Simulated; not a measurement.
All-electron atom: the ruthenium ion Ru4+ in [Kr] 4d4.

Calculated with a radial shooting solver on a logarithmic mesh with Libxc functionals: scalar-relativistic Kohn-Sham, PBE, spin-polarised, spherical densities, finite nucleus; open shells are filled with parallel spins first (spin-orbit coupling, left out, can overturn this in heavy ions); Fermi nuclear charge, rms radius 4.4809 fm.

Energy parts (eV):
part                       energy
total                 -123189.026
kinetic                127392.002
electron-nucleus      -295102.684
Hartree                 48110.394
exchange-correlation    -3588.738

Orbitals (lengths in bohr, moments of r in powers of bohr; <r^-3> diverges for s and p1/2; r(max) is where P^2 peaks):
orbital,occ.,eigenvalue (eV),<r^2>,r(max),<r^-3>
1s up,1,-21989.11,0.001510,0.02172,-
1s down,1,-21989.12,0.001510,0.02172,-
2s up,1,-3207.204,0.02501,0.1229,-
2s down,1,-3206.493,0.02501,0.1229,-
2p up,3,-2877.882,0.01969,0.09824,2999
2p down,3,-2877.350,0.01969,0.09824,3000
3s up,1,-607.9349,0.1855,0.3615,-
3s down,1,-607.5777,0.1855,0.3616,-
3p up,3,-499.7555,0.1888,0.3548,515.3
3p down,3,-499.3463,0.1886,0.3549,514.9
3d up,5,-325.8313,0.1765,0.3009,69.46
3d down,5,-325.1836,0.1763,0.3011,69.43
4s up,1,-128.4410,1.141,0.9117,-
4s down,1,-125.0436,1.132,0.9075,-
4p up,3,-97.8477,1.367,0.9756,82.66
4p down,3,-94.2466,1.360,0.9703,84.12
4d up,4,-53.3468,2.165,1.146,7.487
4d down,0,-49.6779,2.210,1.140,7.488
4f up,0,-19.1434,8.958,2.373,0.2062
5s up,0,-40.1243,6.154,2.178,-
5s down,0,-37.8313,6.298,2.200,-
5p up,0,-32.2316,7.910,2.474,15.16

The highest occupied level is 4d up at -53.347 eV. For comparison, the ionisation energy in NIST's Atomic Spectra Database is 59 eV (theoretical). In exact Kohn-Sham theory the highest level is minus the ionisation energy, but local and semilocal functionals leave it too shallow, through self-interaction and a potential that decays too fast; potentials with the right tail come closer. Summed over all electrons, <r^2> = 22.55 bohr^2, which gives a Langevin (diamagnetic) susceptibility term of -17.9 x 10^-6 cm^3/mol. Spin moment in Bohr magnetons: 4. The density falls to 0.001 e/bohr^3 at r = 2.99 bohr. The spin density at the nucleus is -4.032 e/bohr^3 (1s -0.048, 2s -1.354, 3s 0.625, 4s -3.255).

Run on one thread of a shared host, so times are rough (Intel(R) Xeon(R) Platinum 8488C): 0.2 s of CPU time, 0.22 s wall, 15 iterations on 2189 mesh points.
